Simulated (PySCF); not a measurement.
NICS in isomers of C4H9NO2Si2.

NICS = −σ at a ghost point: NICS(0) at the centroid of the ring atoms, NICS(1) 1 Å to either side along the normal of their mean plane, zz for the tensor component along that normal. Level: GIAO PBE0/pcSseg-1 (PySCF, non-relativistic, gas phase) on the GFN2-xTB geometries, one conformer each. Atom numbers follow the mapped SMILES.

**Question.** Order these rings by mean NICS(1)zz, lowest (most negative) first (ppm).
A. ring C3–N4–O5–C6–C7 in `[SiH3:1][CH2:2][c:3]1[n:4][o:5][cH:6][c:7]1[O:8][SiH3:9]`
B. ring C4–C5–N6–O7–C8 in `[SiH3:1][O:2][CH2:3][c:4]1[cH:5][n:6][o:7][c:8]1[SiH3:9]`
C. ring C3–N4–O5–C6–C7 in `[CH3:1][SiH2:2][c:3]1[n:4][o:5][cH:6][c:7]1[O:8][SiH3:9]`

**Answer.** B (-27.9), C (-25.9), A (-24.1).

| SMILES | ring | NICS(0) | NICS(1) | NICS(1)zz | HOMA | rms pucker (Å) | ring atoms with four or more neighbours |
| --- | --- | --- | --- | --- | --- | --- | --- |
| [SiH3]OCc1cnoc1[SiH3] | 5-membered ring with N and O; formal bonds all aromatic | -11.2 | -11.4 | -27.9 | 0.64 | 0.00 | 0 |
| C[SiH2]c1nocc1O[SiH3] | 5-membered ring with N and O; formal bonds all aromatic | -12.3 | -10.9 | -25.9 | 0.57 | 0.00 | 0 |
| [SiH3]Cc1nocc1O[SiH3] | 5-membered ring with N and O; formal bonds all aromatic | -12.1 | -10.4 | -24.1 | 0.53 | 0.00 | 0 |

NICS(0) gives another order. The isotropic NICS(1) gives the same order. HOMA uses Krygowski's 1993 parameters. NICS(1) and NICS(1)zz are means over the two faces.

Time and hardware: 3 timed runs behind this (PBE0/pcSseg-1 NMR shielding; inputs of 18 atoms) needed 68 to 79 s of wall time each, on one thread of Arm Neoverse N1 or Arm Neoverse V1. The machines were shared with other jobs, which can slow a run.
